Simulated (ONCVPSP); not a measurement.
thorium: excitation energies, all-electron against ONCV

* Element: thorium (Th)
* Generator: ONCVPSP 4.0.1
* Type: optimised norm-conserving Vanderbilt (ONCV)
* Functional: PBE
* Relativity: scalar-relativistic
* Frozen core: [Xe] 4f14 5d10
* Valence charge: 12
* Reference configuration: 6s2 6p6 6d2 7s1.75 7p0.25
* Partial waves: 6s+7s: rc 2.30 bohr, ncon 4, nbas 8, qcut 5 1/bohr, 3 projectors, debl 0.8 Ha; 6p+7p: rc 2.70 bohr, ncon 4, nbas 8, qcut 6.1 1/bohr, 2 projectors; 6d: rc 4.00 bohr, ncon 4, nbas 9, qcut 3.3 1/bohr, 3 projectors, debl 3.9 Ha; f scattering state at 0.24 Ha: rc 3.10 bohr, ncon 5, nbas 9, qcut 3.9 1/bohr, 3 projectors, debl 0.8 Ha
* Local potential: polynomial inside 1.90 bohr (lpopt 1, dvloc0 -1 Ha)
* Core correction: Teter function, fcfact 1.75, rcfact 1.2

In the f channel the program set the typed energies aside and used -0.152, 0.648, 1.448 Ha.

Energies are relative to the spin-unpolarised reference configuration 6s2 6p6 6d2 7s1.75 7p0.25; without spin polarisation the order of configurations can differ from experiment.

```
  valence configuration  charge  ΔE all-electron (eV)  error AE − PS (meV)
    6s2 6p6 6d2 7s2 7p0       0                -0.796                 -0.3
    6s2 6p6 6d2 7s1 7p0      +1                 6.090                  -17
    6s2 6p6 6d2 7s0 7p0      +2                18.273                 -109
6s2 6p6 6d2.5 7s1.5 7p0       0                -0.110                 -5.2
```

Note: ghosts flagged at negative energy: f at -17.5 eV (a further GHOST(-) flag falls on a real empty level of the atom); GHOST(+) flagged for s at 164.3 eV, d at 229.7 eV, f at 411.4 eV. A true bound ghost makes a file unfit for plane-wave use.

The ONCVPSP run behind this needed 5.7 s of wall time on one thread (processor not recorded).
